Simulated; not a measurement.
Reactions of `CC(F)Br`.

Calculated with an electronic-structure code (gas phase, PBE0-D4/def2-TZVP geometries, no zero-point term in ΔE). CBS: MP2 limit from def2 TZ/QZ plus the TZ coupled-cluster correction, frozen cores. This one scheme is used for every species, atoms too. Double bonds are as drawn, so ΔE can hold a change between cis and trans. DFT in def2-TZVPP. B3LYP here is the variant with VWN-RPA as its local correlation; programs differ in this. No spin–orbit coupling; open shells (•) take unrestricted orbitals. Spin–orbit coupling would lower the free atoms: a little for C, F; clearly for Br. Elements past krypton have def2 core potentials. For Br, Cd outer-core shells are correlated without core-valence functions, so the limit isn't a true one: a few kJ/mol of doubt a bond, and 10 to 20 or more in all where bonds break to atoms. Scalar relativity is left out up to krypton. Each species was taken in one conformer, which may not be the lowest.

```
                                              reaction  r2SCAN-D4 (eV)  MP2/CBS(def2) (eV)  B3LYP-D4 (eV)
       `CC(F)Br` + `CO/C=C/F` → `CO/C(C)=C\F` + `FCBr`            0.07                0.07           0.04
                    `CC(F)Br` + HBr → `CC(Br)Br` + H–F            0.01               -0.36          -0.03
                    `CC(F)Br` + `BN` → `BNC(C)F` + HBr           -0.10               -0.10          -0.12
                     `CC(F)Br` + H–F → `FC(F)Br` + CH₄            0.14                0.45           0.19
`CC(F)Br` + `[NH2][Cd][OH]` → `C[O][Cd][NH2]` + `FCBr`            0.91                1.04           0.84
                    `CC(F)Br` → Br• + 2 C• + F• + 4 H•           30.08               30.57          29.83
                     `CC(F)Br` → `F[CH]Br`• + `[CH3]`•            3.94                4.55           4.06
                `CC(F)Br` → `FCBr` + `[CH2]` (triplet)            4.55                4.91           4.67
                           `CC(F)Br` → `CBr` + `[CH]F`            4.27                4.31           3.98
                         `CC(F)Br` + H₂ → `CCBr` + H–F           -0.82               -1.07          -0.88
```

Q: Give the CCSD(T)/CBS values in the same order. (Estimate.)

A: The calculation gave: 0.07, -0.20, -0.14, 0.37, 0.96, 29.97, 4.34, 4.77, 4.00, -1.02 eV.

Largest T1 diagnostic: 0.018, for `[CH]F`.

Wall times of runs on species here (2 to 13 atoms): PBE0-D4/def2-TZVPP single point (20 runs), 0.05 to 3.8 s each on 2 to 4 threads; B3LYP-D4/def2-TZVPP single point (20 runs), 0.1 to 6 s each on 2 to 4 threads; r2SCAN-D4/def2-TZVPP single point (20 runs), 0.2 to 6.5 s each on 2 to 4 threads; CCSD(T)/def2-TZVPP single point (20 runs), 0.1 s to 4 min each on 2 to 4 threads, plus one NVIDIA H100 GPU for one of the runs; PBE0-D4/def2-TZVP relaxation (20 runs), 0.15 to 52 s each on 2 to 4 threads; PBE0-D4/def2-TZVP vibrational analysis (18 runs), 0.15 s to 2.6 min each on 2 to 4 threads. They ran on various AMD EPYC, Arm Neoverse and Intel Xeon processors (where recorded). Some hosts and some GPUs were shared with other jobs. The program was a development build.
